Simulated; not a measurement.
One start relaxed at several levels (unnamed code in def2-TZVP; the program runs unrestricted): [Si(OH)4]+, multiplicity 4.

```xyz
9

O      0.7130     1.1945    -0.8197
Si    -0.0021     0.0219    -0.0004
O     -0.9933     0.7291     1.0237
O     -0.6544    -0.9980    -1.1174
O      1.0007    -0.9343     0.9347
H      0.9840     1.9383    -0.3925
H     -1.4129     0.2060     1.7183
H     -1.1690    -0.6291    -1.8224
H      1.5340    -1.5284     0.4756
```
Charge +1, spin multiplicity 4.

Bonds are judged by distance (1.2 times the sum of covalent radii, 1.32 for bridging hydrogen, 1.5 where pieces are held stiffly; atoms across a flat four-ring of two O, N, S or halogen bridges, and doubly bridged s-block atoms, are not joined).

The multiplicity alone is fixed; the levels may sit in different spatial states.

```csv
level,first stationary point,lowering from it (kcal/mol),final structure,point group,O–Si bonds (Å),O–H bonds (Å),lowest mode (cm⁻¹),"rough cost (core-s, shared machine)"
PBE,minimum,0.0,"same bonds, four-coordinate with largest angles of 172° and 107°",C1,1.720 to 1.805,0.983 to 0.988,154,500
r2SCAN,minimum,0.0,"same bonds, four-coordinate with largest angles of 172° and 108°",C1,1.695 to 1.791,0.973 to 0.979,161,900
B3LYP (VWN5),minimum,0.0,"same bonds, four-coordinate with largest angles of 173° and 108°",C1,1.696 to 1.804,0.973 to 0.980,160,700
PBE0,minimum,0.0,"same bonds, four-coordinate with largest angles of 172° and 108°",C1,1.687 to 1.792,0.970 to 0.977,160,800
```

PBE: At this level the state lies 112.0 kcal/mol above the end found at multiplicity 2.
PBE, B3LYP (VWN5): At the end point <S²> = 3.76.
r2SCAN: At this level the state lies 113.5 kcal/mol above the end found at multiplicity 2.
r2SCAN, PBE0: At the end point <S²> = 3.77.
B3LYP (VWN5): At this level the state lies 117.7 kcal/mol above the end found at multiplicity 2.
PBE0: At this level the state lies 117.3 kcal/mol above the end found at multiplicity 2.
